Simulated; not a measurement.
Ne, configuration [Ne] (the NIST ground configuration).

All-electron calculation, non-relativistic Kohn-Sham, PBE, spin-polarised, spherical densities, point nucleus. Program: a radial shooting solver on a logarithmic mesh with Libxc functionals.

Energy parts (hartree):
part                      energy
total                 -128.86643
kinetic                128.56265
electron-nucleus      -310.89766
Hartree                 65.84311
exchange-correlation   -12.37453

Orbitals (lengths in bohr, moments of r in powers of bohr; <r^-3> diverges for s and p1/2; r(max) is where P^2 peaks; r(90%) holds 90 % of the orbital's charge):
| orbital | occ. | eigenvalue (hartree) | r(90%) | <r^-3> | r(max) |
|---|---|---|---|---|---|
| 1s | 2 | -30.48934 | 0.283 | - | 0.1029 |
| 2s | 2 | -1.33318 | 1.45 | - | 0.6823 |
| 2p | 6 | -0.49050 | 1.74 | 11.23 | 0.6224 |

The highest occupied level is 2p at -13.347 eV. For comparison, the ionisation energy in NIST's Atomic Spectra Database is 21.565 eV (measured). In exact Kohn-Sham theory the highest level is minus the ionisation energy, but local and semilocal functionals leave it too shallow, through self-interaction and a potential that decays too fast; potentials with the right tail come closer. Summed over all electrons, <r^2> = 9.833 bohr^2, which gives a Langevin (diamagnetic) susceptibility term of -7.79 x 10^-6 cm^3/mol. Virial ratio -V/T = 2.00236.

Timing: the calculation behind this took 0.1 s (wall time) on one thread (processor not recorded).
